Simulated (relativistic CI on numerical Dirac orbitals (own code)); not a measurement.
## Pa23+: sensitivity of the levels to the model

Base calculation: Dirac-Coulomb-Breit CI, orbitals from a KLI potential per configuration, model QED (radiative potential, 1s self-energy scaled to tabulated hydrogen-like ionisation energies), unscaled Slater integrals.

Configurations in the expansion (outside the closed core [Kr] 4d10 4f14): 5s²5p⁶, 5s²5p⁵5d, 5s5p⁶5d, 5s²5p⁵5f, 5s5p⁶5f, 5s²5p⁵5g, 5s²5p⁵6s, 5s5p⁶5g, 5s²5p⁵6p, 5p⁶5d², 5p⁵5d³, 5p⁵5d²5f, 5p⁵5d²5g, 5p⁵5d²6s. Double excitations out of closed p, d and f shells are left out; levels of such configurations are missing from the list, as are those of other unlisted configurations, and high levels can miss mixing partners. These lack a partner that the ground configuration has and come out too high: 5s²5p⁵6p.

Variants: (1) P86 correlation estimate; (2) Breit term removed. Shifts of the energy above 5s²5p⁶ ¹S0, in cm⁻¹, for the lowest level and the first level of each name with at least 55 % of one term (blank where a level changes its place among those of its configuration and J or its character, or is not in the variant):

```csv
Level,Base,Δ(1),Δ(2)
5s²5p⁶ ¹S0,0,0,0
5s²5p⁵5d ³P°0,750788,+1599,+1635
5s²5p⁵5d ³P°1,772329,+1599,+1835
5s²5p⁵5d ³F°3,787426,+1603,+1804
5s²5p⁵5d ³F°4,852416,+1606,+3323
5s²5p⁵5d ³D°3,891350,+1600,+3226
5s²5p⁵5d ³F°2,1260575,+1608,+6943
5s²5p⁵6s ³P°2,1854373,+10036,+2256
5s²5p⁵5f ³G4,1862666,+4061,+4711
5s²5p⁵6s ¹P°1,1864600,+10035,+2298
5s²5p⁵5f ³G5,1868615,+4064,+5367
5s²5p⁵5f ³F4,1899445,+4056,+5281
5s5p⁶5d ³D3,1953696,+2796,+4777
5s²5p⁵6p ³D3,2282354,+10952,+2641
5s²5p⁵6p ¹P1,2282718,+10954,+2622
5s²5p⁵6p ³P2,2296827,+10942,+2622
5s²5p⁵6p ¹S0,2324156,+10954,+2597
5s²5p⁵6s ³P°0,2342732,+10036,+7447
5s²5p⁵5f ³G3,2345732,+4066,+9861
5s²5p⁵6s ³P°1,2347315,+10036,+7482
5s²5p⁵6p ³D1,2580137,+10954,+5910
5s²5p⁵6p ³P0,2610571,+10954,+5694
```

At this charge energies of transitions that change n are usually good to better than 1 %, and those within a shell (Δn = 0) to a few per cent.

Ionisation energy from the two ground configurations alone: base 673.751 eV; P86 correlation estimate 675.559 eV; Breit term removed 674.37 eV. The NIST ASD value (theoretical) is 690 eV. The gap of more than 2 % comes from missing correlation, or from a tabulated value that is itself an estimate.

LS names give the leading component of a level, which can be under half, so a name can repeat, a term be missing and a line seem to break the LS rules.

Run times: 3 timed runs behind this took 1.7 to 2.3 s of wall time each, on one thread of Arm Neoverse N1. The hosts were shared, so the times are rough.
